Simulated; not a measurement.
Isolated molecules relaxed with PBE0-D4/def2-TZVP; ΔE leaves out vibrations. CCSD(T)/CBS is the MP2 limit (def2-TZVPP, def2-QZVPP) plus CCSD(T) − MP2 in def2-TZVPP, frozen cores. DFT in def2-TZVPP. B3LYP here is the variant with VWN-RPA as its local correlation; programs differ in this. One conformer a species, not always the lowest.

`C=C([SiH3])[SiH2][SiH3]` + `C[O][Al]([OH])[OH]` → `C[O][Al]([OH])[O][SiH3]` + `C=C([SiH3])[SiH3]`  (cleavage of the Si–Si bond)

| level | ΔE (eV) |
| --- | --- |
| r2SCAN-D4 | -1.03 |
| B3LYP-D4 | -1.09 |
| ωB97X-V | -1.08 |
| ωB97M-V | -1.12 |
| B2PLYP | -1.16 |
| r2SCAN | -1.04 |
| HF/def2-TZVPP | -1.45 |
| MP2/def2-TZVPP | -1.16 |

(1) What does CCSD(T)/CBS give? (Best estimate.)

Largest T1 diagnostic among the species: 0.013.

Answers

(1) The program gave: -1.09 eV. The listed levels differ from it by 0.06, 0.00, 0.01, -0.03, -0.07, 0.05, -0.36, -0.07 eV.

From PBE to PBE0 (25 % exact exchange), in def2-TZVPP and without D4, ΔE moves by −0.10 eV. The D4 term adds +0.05 eV with B3LYP and +0.03 eV with PBE0; it sums over pairs of atoms, weighted by their polarisabilities, and B3LYP, whose exchange is more repulsive, gets the larger term. In def2-TZVPP, CCSD(T) changes the Hartree–Fock value by +0.35 eV (the triples alone add +0.05 eV) and MP2 changes it by +0.30 eV.

CCSD(T)/CBS has its own doubt, a few kJ/mol and more with outer-core shells, so smaller differences from it don't rank the levels.

Wall-clock times of runs on species here (10 to 15 atoms): PBE0-D4/def2-TZVPP single point (4 runs), 1.8 to 2.9 s each on 2 to 4 threads, plus one NVIDIA H100 GPU for 2 of the runs; PBE0-D4/def2-TZVP vibrational analysis (2 runs), 93 s to 1.9 min each on 2 to 4 threads, plus one NVIDIA H100 GPU for one of the runs. They ran on various AMD EPYC and Arm Neoverse processors. The hosts and some GPUs were shared with other jobs. The program was a development build.
